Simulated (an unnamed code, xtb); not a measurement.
Stretching the Ge3–H4 bond in BeFGeH3 (SMILES [F][Be][GeH3]) (multiplicity 1 held, fragments rigid). Energies count from the point at 1.542 Å.
Geometry at that point (charge 0, multiplicity 1):
```
atom    x (Å)    y (Å)    z (Å)
----  -------  -------  -------
Be    -0.3470   0.9882  -0.8966
F     -0.6923   1.9715  -1.7887
Ge     0.2051  -0.5840   0.5299
H      1.1083  -1.6594  -0.1077
H      0.9752  -0.0259   1.7441
H     -1.0277  -1.3213   1.0916
```

```csv
level,energy at R = 4.936 Å (eV),cost
GFN2-xTB,3.906,-
R-HF/cc-pVDZ,7.009,-
R-MP2/cc-pVDZ,4.742,-
R-SCS-MP2/cc-pVDZ,4.325,-
U-SCS-MP2/cc-pVDZ,3.468,-
R-CCSD/cc-pVDZ,3.872,-
U-CCSD/cc-pVDZ,3.478,-
U-CCSD(T)/cc-pVDZ,3.488,-
R-CCSDT/cc-pVDZ,3.508,-
R-CCSDT(Q)/cc-pVDZ,3.473,-
"SC-NEVPT2 on CASSCF(2,2)/cc-pVDZ",3.363,×1
"FIC-NEVPT4(SD) on CASSCF(2,2)/cc-pVDZ",3.465,×1
"FIC-MRCISD on CASSCF(2,2)/cc-pVDZ",3.472,-
"FIC-MRCISD+Q on CASSCF(2,2)/cc-pVDZ",3.499,×1
```

The rows run from 3.363 (SC-NEVPT2 on CASSCF(2,2)/cc-pVDZ) to 7.009 eV (R-HF/cc-pVDZ). At this distance R-CCSD ends too high (3.872 eV, against 3.478 eV for U-CCSD and 3.473 eV for R-CCSDT(Q)), as do R-HF, R-MP2 and R-SCS-MP2 by more: this is a failure of these methods on a closed-shell reference as the bond breaks, not the bond's true energy.

Restricted levels (R-, RO-) in cc, def2 and unpolarised 6-31G sets keep to the state of the molecule at rest. Unrestricted levels (U-) break spin symmetry where that is lower. Active spaces are followed from a long bond inwards. Levels need not reach the same state.

Frozen-core correlation. Filled d and f shells under p-block atoms count as core.

Doubts at one or more of the structures used: a restricted determinant that unrestricted orbitals would lower (R-HF/cc-pVDZ, R-MP2/cc-pVDZ, R-SCS-MP2/cc-pVDZ, R-CCSD/cc-pVDZ, R-CCSDT/cc-pVDZ, R-CCSDT(Q)/cc-pVDZ); a spin-contaminated determinant (U-SCS-MP2/cc-pVDZ, U-CCSD/cc-pVDZ, U-CCSD(T)/cc-pVDZ); other coupled-cluster roots lie near (R-CCSD/cc-pVDZ, R-CCSDT/cc-pVDZ, R-CCSDT(Q)/cc-pVDZ); T1 above 0.05 (R-CCSD/cc-pVDZ, R-CCSDT/cc-pVDZ, R-CCSDT(Q)/cc-pVDZ).

Programs: the unnamed code with Gaussian orbitals; xtb for the GFN methods.  The GFN methods have no spin term and hold the electronic entropy of 300 K.

Costs are rough ratios of core time to FIC-NEVPT4(SD) on CASSCF(2,2)/cc-pVDZ (about 4 s over the structures, on one shared machine); a dash marks a level with no comparable run of its own.
